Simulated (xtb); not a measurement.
xtb input (GFN2-xTB):

```bash
xtb mol.xyz --gfn 2 --sp --chrg 0 --uhf 1
```
mol.xyz:
```
12

C      1.63505756    -0.21015665    -0.04690704
C      1.27372635     0.89967921    -0.74482816
C     -0.15620186     0.95564228    -0.61866444
C     -0.58129060    -0.10841175     0.13864972
N      0.55203679    -0.82850438     0.48873924
C     -1.94188618    -0.52697741     0.57295491
H      1.91174909     1.58469232    -1.27401518
H     -0.79584568     1.71033815    -1.04822920
H      0.56602719    -1.66479431     1.04416204
H     -2.20561496    -1.52073483     0.19895510
H     -2.67868220     0.17723033     0.18812279
H     -2.03832255    -0.54585500     1.66259990
```

Output:

```
           -------------------------------------------------
          |                Calculation Setup                |
           -------------------------------------------------

           -------------------------------------------------
          |                 G F N 2 - x T B                 |
           -------------------------------------------------

        Reference                      10.1021/acs.jctc.8b01176
      * Hamiltonian:
        H0-scaling (s, p, d)           1.850000    2.230000    2.230000
        zeta-weighting                 0.500000
      * Dispersion:
        s8                             2.700000
        a1                             0.520000
        a2                             5.000000
        s9                             5.000000
      * Repulsion:
        kExp                           1.500000    1.000000
        rExp                           1.000000
      * Coulomb:
        alpha                          2.000000
        third order                    shell-resolved
        anisotropic                    true
        a3                             3.000000
        a5                             4.000000
        cn-shift                       1.200000
        cn-exp                         4.000000
        max-rad                        5.000000

          ...................................................
          :                      SETUP                      :
          :.................................................:
          :  # basis functions                  30          :
          :  # atomic orbitals                  30          :
          :  # shells                           18          :
          :  # electrons                        31          :
          :  max. iterations                   250          :
          :  Hamiltonian                  GFN2-xTB          :
          :  restarted?                      false          :
          :  GBSA solvation                  false          :
          :  PC potential                    false          :
          :  electronic temp.          300.0000000     K    :
          :  accuracy                    1.0000000          :
          :  -> integral cutoff          0.2500000E+02      :
          :  -> integral neglect         0.1000000E-07      :
          :  -> SCF convergence          0.1000000E-05 Eh   :
          :  -> wf. convergence          0.1000000E-03 e    :
          :  Broyden damping             0.4000000          :
          :  net charge                          0          :
          :  unpaired electrons                  1          :
          ...................................................

 iter      E             dE          RMSdq      gap      omega  full diag
   1    -16.7801865 -0.167802E+02  0.342E+00    4.63       0.0  T
   2    -16.8241279 -0.439414E-01  0.250E+00    4.22       1.0  T
   3    -16.8333388 -0.921091E-02  0.136E+00    4.33       1.0  T
   4    -16.8321305  0.120829E-02  0.693E-01    4.40       1.0  T
   5    -16.8361210 -0.399052E-02  0.119E-01    4.35       1.0  T
   6    -16.8361371 -0.161203E-04  0.688E-02    4.39       1.0  T
   7    -16.8361797 -0.425989E-04  0.294E-02    4.36       1.0  T
   8    -16.8361813 -0.152372E-05  0.889E-03    4.37       3.2  T
   9    -16.8361819 -0.613165E-06  0.275E-03    4.37      10.5  T
  10    -16.8361819 -0.400088E-07  0.132E-03    4.37      21.8  T
  11    -16.8361819 -0.511350E-08  0.537E-04    4.37      53.7  T
  12    -16.8361819 -0.175258E-08  0.148E-04    4.37     195.1  T

   *** convergence criteria satisfied after 12 iterations ***

         #    Occupation            Energy/Eh            Energy/eV
      -------------------------------------------------------------
         1        2.0000           -0.6581621             -17.9095
       ...           ...                  ...                  ...
        10        2.0000           -0.4747277             -12.9180
        11        2.0000           -0.4685176             -12.7490
        12        2.0000           -0.4511928             -12.2776
        13        2.0000           -0.4419905             -12.0272
        14        2.0000           -0.3845756             -10.4648
        15        2.0000           -0.3565681              -9.7027
        16        1.0000           -0.3375911              -9.1863 (HOMO)
        17                         -0.1771381              -4.8202 (LUMO)
        18                         -0.1373728              -3.7381
        19                          0.0317419               0.8637
        20                          0.1039751               2.8293
        21                          0.1587610               4.3201
       ...                                ...                  ...
        30                          0.6649324              18.0937
      -------------------------------------------------------------
                  HL-Gap            0.1604530 Eh            4.3661 eV
             Fermi-level           -0.3022221 Eh           -8.2239 eV

 SCC (total)                   0 d,  0 h,  0 min,  0.009 sec
 SCC setup                      ...        0 min,  0.000 sec (  1.629%)
 Dispersion                     ...        0 min,  0.000 sec (  1.212%)
 classical contributions        ...        0 min,  0.000 sec (  0.393%)
 integral evaluation            ...        0 min,  0.001 sec ( 13.267%)
 iterations                     ...        0 min,  0.005 sec ( 52.024%)
 molecular gradient             ...        0 min,  0.003 sec ( 28.898%)
 printout                       ...        0 min,  0.000 sec (  2.380%)

         :::::::::::::::::::::::::::::::::::::::::::::::::::::
         ::                     SUMMARY                     ::
         :::::::::::::::::::::::::::::::::::::::::::::::::::::
         :: total energy             -16.568203565036 Eh    ::
         :: gradient norm              0.022658238193 Eh/a0 ::
         :: HOMO-LUMO gap              4.366149186002 eV    ::
         ::.................................................::
         :: SCC energy               -16.836176377741 Eh    ::
         :: -> isotropic ES            0.005214455894 Eh    ::
         :: -> anisotropic ES          0.004021831175 Eh    ::
         :: -> anisotropic XC          0.009476395133 Eh    ::
         :: -> dispersion             -0.007353548089 Eh    ::
         :: repulsion energy           0.267972812705 Eh    ::
         :: add. restraining           0.000000000000 Eh    ::
         :: total charge              -0.000000000000 e     ::
         :::::::::::::::::::::::::::::::::::::::::::::::::::::

           -------------------------------------------------
          |                Property Printout                |
           -------------------------------------------------

    * Orbital Energies and Occupations

         #    Occupation            Energy/Eh            Energy/eV
      -------------------------------------------------------------
         1        2.0000           -0.6581621             -17.9095
       ...           ...                  ...                  ...
         4        2.0000           -0.5839823             -15.8910
         5        2.0000           -0.5560797             -15.1317
         6        2.0000           -0.5510079             -14.9937
         7        2.0000           -0.5140373             -13.9877
         8        2.0000           -0.5094999             -13.8642
         9        2.0000           -0.4775549             -12.9949
        10        2.0000           -0.4747277             -12.9180
        11        2.0000           -0.4685176             -12.7490
        12        2.0000           -0.4511928             -12.2776
        13        2.0000           -0.4419905             -12.0272
        14        2.0000           -0.3845756             -10.4648
        15        2.0000           -0.3565681              -9.7027
        16        1.0000           -0.3375911              -9.1863 (HOMO)
        17                         -0.1771381              -4.8202 (LUMO)
        18                         -0.1373728              -3.7381
        19                          0.0317419               0.8637
        20                          0.1039751               2.8293
        21                          0.1587610               4.3201
        22                          0.1772029               4.8219
        23                          0.1954796               5.3193
        24                          0.2107657               5.7352
        25                          0.2259458               6.1483
        26                          0.2313265               6.2947
        27                          0.3304475               8.9919
       ...                                ...                  ...
        30                          0.6649324              18.0937
      -------------------------------------------------------------
                  HL-Gap            0.1604530 Eh            4.3661 eV
             Fermi-level           -0.3022221 Eh           -8.2239 eV

     #   Z          covCN         q      C6AA      α(0)
     1   6 C        2.131    -0.049    32.097     9.157
     2   6 C        2.996    -0.058    29.426     8.898
     3   6 C        3.078    -0.071    29.673     8.931
     4   6 C        3.042     0.029    27.326     8.574
     5   7 N        2.794    -0.092    23.028     7.127
     6   6 C        3.752    -0.107    22.610     6.781
     7   1 H        0.926     0.030     2.586     2.515
     8   1 H        0.926     0.026     2.640     2.541
     9   1 H        0.860     0.158     1.347     1.818
    10   1 H        0.924     0.042     2.423     2.434
    11   1 H        0.925     0.050     2.321     2.382
    12   1 H        0.924     0.042     2.423     2.434

 Mol. C6AA /au·bohr⁶  :       1624.317442
 Mol. C8AA /au·bohr⁸  :      38548.211378
 Mol. α(0) /au        :         63.592747

Wiberg/Mayer (AO) data.
largest (>0.10) Wiberg bond orders for each atom

 ---------------------------------------------------------------------------
     #   Z sym  total        # sym  WBO       # sym  WBO       # sym  WBO
 ---------------------------------------------------------------------------
     1   6 C    3.177 --     2 C    1.632     5 N    1.261     4 C    0.151
     2   6 C    3.962 --     1 C    1.632     3 C    1.232     7 H    0.974
     3   6 C    3.963 --     4 C    1.558     2 C    1.232     8 H    0.966
     4   6 C    3.937 --     3 C    1.558     5 N    1.159     6 C    1.029
                             1 C    0.151
     5   7 N    3.556 --     1 C    1.261     4 C    1.159     9 H    0.946
     6   6 C    3.997 --     4 C    1.029    11 H    0.980    10 H    0.973
                            12 H    0.973
     7   1 H    0.999 --     2 C    0.974
     8   1 H    0.999 --     3 C    0.966
     9   1 H    0.975 --     5 N    0.946
    10   1 H    0.998 --     6 C    0.973
    11   1 H    0.997 --     6 C    0.980
    12   1 H    0.998 --     6 C    0.973
 ---------------------------------------------------------------------------

Topologies differ in total number of bonds
Writing topology from bond orders to xtbtopo.mol

molecular dipole:
                 x           y           z       tot (Debye)
 q only:       -0.355      -0.432       0.328
   full:       -0.498      -0.583       0.445       2.253
molecular quadrupole (traceless):
                xx          xy          yy          xz          yz          zz
 q only:       -0.394      -0.188       0.845       0.004      -1.512      -0.451
  q+dip:       -1.553      -0.235       2.464      -0.076      -4.003      -0.911
   full:       -1.387      -0.363       1.975       0.108      -2.979      -0.588

           -------------------------------------------------
          | TOTAL ENERGY              -16.568203565036 Eh   |
          | GRADIENT NORM               0.022658238193 Eh/α |
Note: The following floating-point exceptions are signalling: IEEE_UNDERFLOW_FLAG IEEE_DENORMAL
normal termination of xtb
          | HOMO-LUMO GAP               4.366149186002 eV   |
           -------------------------------------------------

------------------------------------------------------------------------
------------------------------------------------------------------------
 total:
 SCF:
```
